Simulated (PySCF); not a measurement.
Isomers of C3H14OSi3.

All values: B3LYP/def2-SVPD (PySCF) at PBE0-D3(BJ)/def2-SVP geometries, gas phase, one conformer each. Core orbitals are frozen in the response; Δα² is half the sum of the squared differences of the principal polarisabilities.

Task: Rank by mean static polarisability, highest first.
A. `[CH3:1][CH2:2][Si@H:3]([OH:4])[CH:5]([SiH3:6])[SiH3:7]` with C1–C2–Si3–O4 -61°, C2–Si3–O4–H 173°, C2–Si3–C5–Si6 177°
B. `[CH3:1][CH:2]([CH3:3])[O:4][SiH:5]([SiH3:6])[SiH3:7]` with C1–C2–O4–Si5 101°, C2–O4–Si5–Si6 -176°
C. `[CH3:1][CH2:2][Si@@H:3]([CH3:4])[O:5][SiH2:6][SiH3:7]` with C1–C2–Si3–C4 62°, C2–Si3–O5–Si6 -108°, Si3–O5–Si6–Si7 -166°

Result: B (19.74 Å³), C (18.57 Å³), A (18.17 Å³).

Task: Rank by vertical ionisation energy (ΔSCF), lowest first.
A. `[CH3:1][CH2:2][Si@@H:3]([CH3:4])[O:5][SiH2:6][SiH3:7]` with C1–C2–Si3–C4 62°, C2–Si3–O5–Si6 -108°, Si3–O5–Si6–Si7 -166°
B. `[CH3:1][CH:2]([CH3:3])[O:4][SiH:5]([SiH3:6])[SiH3:7]` with C1–C2–O4–Si5 101°, C2–O4–Si5–Si6 -176°
C. `[CH3:1][CH2:2][Si@H:3]([OH:4])[CH:5]([SiH3:6])[SiH3:7]` with C1–C2–Si3–O4 -61°, C2–Si3–O4–H 173°, C2–Si3–C5–Si6 177°

Result: B (9.08 eV), A (9.34 eV), C (9.71 eV).

All values together:

```csv
SMILES,μ (D),HOMO (eV),LUMO (eV),α (Å³),Δα (Å³),ΔSCF removal energy (eV)
CC[Si@H](O)C([SiH3])[SiH3],1.03,-7.94,-0.29,18.17,4.76,9.71
CC[Si@@H](C)O[SiH2][SiH3],1.28,-7.60,-0.37,18.57,5.03,9.34
CC(C)[Si@@H]([SiH3])O[SiH3],1.24,-7.34,-0.42,18.62,4.27,9.13
CC(C)O[SiH2][SiH2][SiH3],1.35,-7.52,-0.55,19.55,4.41,9.35
CC(C)O[SiH]([SiH3])[SiH3],1.22,-7.27,-0.62,19.74,4.56,9.08
CCC[SiH2]O[SiH2][SiH3],1.19,-7.55,-0.53,18.48,4.13,9.33
```

Conformers: `[CH3:1][CH2:2][Si@H:3]([OH:4])[CH:5]([SiH3:6])[SiH3:7]` with C1–C2–Si3–O4 -61°, C2–Si3–O4–H 173°, C2–Si3–C5–Si6 177°; `[CH3:1][CH2:2][Si@@H:3]([CH3:4])[O:5][SiH2:6][SiH3:7]` with C1–C2–Si3–C4 62°, C2–Si3–O5–Si6 -108°, Si3–O5–Si6–Si7 -166°; `[CH3:1][CH:2]([CH3:3])[Si@@H:4]([SiH3:5])[O:6][SiH3:7]` with C1–C2–Si4–Si5 -175°, C2–Si4–O6–Si7 -8°; `[CH3:1][CH:2]([CH3:3])[O:4][SiH2:5][SiH2:6][SiH3:7]` with C1–C2–O4–Si5 85°, C2–O4–Si5–Si6 179°, O4–Si5–Si6–Si7 21°; `[CH3:1][CH:2]([CH3:3])[O:4][SiH:5]([SiH3:6])[SiH3:7]` with C1–C2–O4–Si5 101°, C2–O4–Si5–Si6 -176°; `[CH3:1][CH2:2][CH2:3][SiH2:4][O:5][SiH2:6][SiH3:7]` with C1–C2–C3–Si4 62°, C2–C3–Si4–O5 168°, C3–Si4–O5–Si6 0°, Si4–O5–Si6–Si7 -51°.

Task: By how much does the ΔSCF value exceed −ε(HOMO) over the species that have both?

Result: By 1.75 to 1.83 eV, 1.79 eV on average, over 6 species.

Timing: 6 timed runs behind this (TDDFT B3LYP/def2-SVPD; inputs of 21 atoms) took 4 to 15 min of wall time each (median 8.8 min), on one thread of various Arm Neoverse and Intel Xeon processors. The hosts were shared, so the times are rough.
